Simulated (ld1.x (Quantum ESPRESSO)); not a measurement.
**Building the ultrasoft potential for K (Z = 19) (PBE, scalar-relativistic).**

potassium (K), ultrasoft, made with ld1.x (Quantum ESPRESSO) 7.5 (PBE, scalar-relativistic). Core [Ne], reference 3s2 3p6 3d0 4s0 4p0 (charge +1). Waves: 3s (bound): rcut 1.80, rcutus 2.25 bohr; 4s (bound, empty): rcut 1.80, rcutus 2.25 bohr; 3p (bound): rcut 1.95, rcutus 2.45 bohr; 4p (bound, empty): rcut 1.95, rcutus 2.45 bohr; 3d (bound, empty): rcut 1.65, rcutus 2.05 bohr; 3d channel at 0.25 Ry: rcut 1.65, rcutus 2.05 bohr. Local part: all-electron potential smoothed inside 1.95 bohr (lloc = -2). Core correction: none. Augmentation charge: built from norm-conserving waves at rcut, not smoothed further.

All-electron outer shells of the reference configuration (PBE, scalar-relativistic, ld1.x):

| shell | level (eV) | outermost node (bohr) | outermost maximum (bohr) |
| --- | --- | --- | --- |
| 2p | -286.28 | – | 0.26 |
| 3s | -41.45 | 0.48 | 1.08 |
| 3p | -24.88 | 0.45 | 1.15 |
| 4s | -6.22 | 1.56 | 3.51 |
| 3d | -3.81 | – | 1.76 |
| 4p | -3.75 | 1.81 | 4.34 |

Question: Is the overlap operator S = 1 + Σ q|β⟩⟨β| positive definite (Bessel basis up to 400 Ry)?

Answer: Yes: its lowest eigenvalue is 0.11 (s channel).

Its largest configuration-test error is -2.4 meV (3s2 3p6 3d1 4s0 4p0). Test run stopped at test 6 of 7 (negative rho), 4 before it not solved. Not counted: 3s2 3p6 3d0 4s1 4p0 (solver errors, printed error -3.9 eV); 3s2 3p6 3d0 4s0.5 4p0 (pseudo-atom not self-consistent, printed error -2.0 eV); 3s2 3p6 3d0.5 4s0.5 4p0 (pseudo-atom not self-consistent, printed error -1.8 eV); 1 more.

A Bessel basis up to 400 Ry misses an occupied level by 0.70 Ry, so cutoffs and ghosts were not judged.

The run behind this needed 4.7 s of wall time on one thread (processor not recorded).
